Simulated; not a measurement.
Species: Pm+. Configuration: [Kr] 4d10 4f5 5s1 5p6 6s2 (not the ground configuration). Calculated with a radial shooting solver on a logarithmic mesh with Libxc functionals: scalar-relativistic Kohn-Sham, exchange-only r2SCAN, spin-polarised, spherical densities, finite nucleus; open shells are filled with parallel spins first (spin-orbit coupling, left out, can overturn this in heavy ions); meta-GGA in the generalised Kohn-Sham scheme; Fermi nuclear charge, rms radius 4.962 fm.

Unscreened Slater integrals over Kohn-Sham orbitals (eV). They are taken over the spin-up orbitals. Empty in this configuration: 5d.

| integral | value |
|---|---|
| F0(6s,6s) | 6.5054 |
| F0(6s,4f) | 8.3798 |
| G3(6s,4f) | 0.34236 |
| F0(6s,5p) | 8.0292 |
| G1(6s,5p) | 0.58787 |
| F0(6s,5s) | 8.1426 |
| G0(6s,5s) | 0.33437 |
| F0(6s,5d) | 7.5047 |
| G2(6s,5d) | 2.0893 |
| F0(4f,4f) | 25.999 |
| F2(4f,4f) | 12.082 |
| F4(4f,4f) | 7.5249 |
| F6(4f,4f) | 5.3979 |
| F0(4f,5p) | 17.716 |
| F2(4f,5p) | 6.5402 |
| G2(4f,5p) | 3.7380 |
| G4(4f,5p) | 2.8365 |
| F0(4f,5s) | 19.613 |
| G3(4f,5s) | 4.1479 |
| F0(4f,5d) | 12.853 |
| F2(4f,5d) | 3.5186 |
| F4(4f,5d) | 1.7973 |
| G1(4f,5d) | 1.9255 |
| G3(4f,5d) | 1.4941 |
| G5(4f,5d) | 1.1237 |
| F0(5p,5p) | 15.081 |
| F2(5p,5p) | 8.1615 |
| F0(5p,5s) | 16.043 |
| G1(5p,5s) | 10.805 |
| F0(5p,5d) | 11.804 |
| F2(5p,5d) | 5.5894 |
| G1(5p,5d) | 6.4634 |
| G3(5p,5d) | 3.9869 |
| F0(5s,5s) | 17.275 |
| F0(5s,5d) | 12.212 |
| G2(5s,5d) | 4.0970 |
| F0(5d,5d) | 10.047 |
| F2(5d,5d) | 5.1337 |
| F4(5d,5d) | 3.3653 |

Derived for the open shells (J is the average intra-shell exchange parameter used in DFT+U). 4f: F4/F2 = 0.623, F6/F2 = 0.447, J = (286 F2 + 195 F4 + 250 F6)/6435 = 0.9747 eV.

Timing: the run behind this needed 0.33 s on one thread (processor not recorded).
